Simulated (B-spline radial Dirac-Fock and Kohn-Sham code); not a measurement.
## Scattering functions of Pb⁴⁺

System: Pb⁴⁺, [Xe] 4f14 5d10, inside a Watson sphere of charge -4 and radius 3 Å (a model of the Madelung potential; inside it an electron's potential energy is raised by 19.2 eV).

Model: Dirac-Fock orbitals of the configuration average with a finite nucleus. Program: a radial finite-basis atomic code. f₀ is the Fourier transform of the spherical electron density, S the Waller-Hartree incoherent function, and s = sin θ/λ.

| s (Å⁻¹) | f₀ | S |
| --- | --- | --- |
| 0 | 78.000 | 0.000 |
| 0.04 | 77.605 | 0.390 |
| 0.05 | 77.385 | 0.604 |
| 0.07 | 76.806 | 1.154 |
| 0.08 | 76.451 | 1.485 |
| 0.1 | 75.616 | 2.238 |
| 0.12 | 74.631 | 3.090 |
| 0.15 | 72.908 | 4.487 |
| 0.18 | 70.951 | 5.952 |
| 0.22 | 68.093 | 7.907 |
| 0.27 | 64.328 | 10.259 |
| 0.33 | 59.830 | 12.941 |
| 0.4 | 54.935 | 15.966 |
| 0.49 | 49.459 | 19.770 |
| 0.6 | 43.974 | 24.160 |
| 0.74 | 38.386 | 29.011 |
| 0.9 | 33.144 | 33.465 |
| 1.1 | 27.687 | 37.926 |
| 1.35 | 22.396 | 42.628 |
| 1.65 | 18.179 | 47.507 |
| 2.02 | 15.189 | 52.621 |
| 2.47 | 12.866 | 57.466 |

f₀ starts at the number of electrons, 78, and has fallen to half at s ≈ 0.72 Å⁻¹. The sum of ⟨r²⟩ over the electrons is 33.77 bohr².

Values without a named source are computed, but for edge energies of neutral atoms, which are taken from tables.
